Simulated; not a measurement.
Values are calculated unless marked as measured or tabulated.
Fl0.1+, configuration [Xe] 4f(up 7, down 6.9) 5d10 5f14 6s2 6p6 6d10 7s2 7p2 (fractional occupations, a model configuration). Level of theory: non-relativistic Kohn-Sham, TPSS, spin-polarised, spherical densities, point nucleus; open shells are filled with parallel spins first (spin-orbit coupling, left out, can overturn this in heavy ions); meta-GGA in the generalised Kohn-Sham scheme; relativity is left out, which matters for an element this heavy (a radial shooting solver on a logarithmic mesh with Libxc functionals).

Normalised radial functions P(r) = r R(r), r in bohr:

r            6p up
0.0008416   0.0012
0.001168    0.0023
0.001622    0.0044
0.002233    0.0080
0.0031      0.0147
0.00427     0.0260
0.005927    0.0454
0.008228    0.0763
0.01133     0.1196
0.01573     0.1745
0.02184     0.2226
0.03007     0.2255
0.04174     0.1304
0.05795    -0.0805
0.0798     -0.2887
0.1108     -0.2544
0.1526      0.1233
0.2118      0.4368
0.294       0.0786
0.4049     -0.5531
0.562      -0.3705
0.7802      0.5958
1.074       1.1181
1.492       0.8104
2.07        0.3077
2.851       0.0649
3.958       0.0064
5.451       0.0002
7.567       0.0000
10.5        0.0000

6p up: eigenvalue -69.665 eV, 4 radial nodes at r = 0.0519, 0.140, 0.305, 0.644 bohr, <r> = 1.20 bohr, 90 % of the charge inside 1.69 bohr.

The run behind this took 0.36 s of wall time on one thread (processor not recorded).
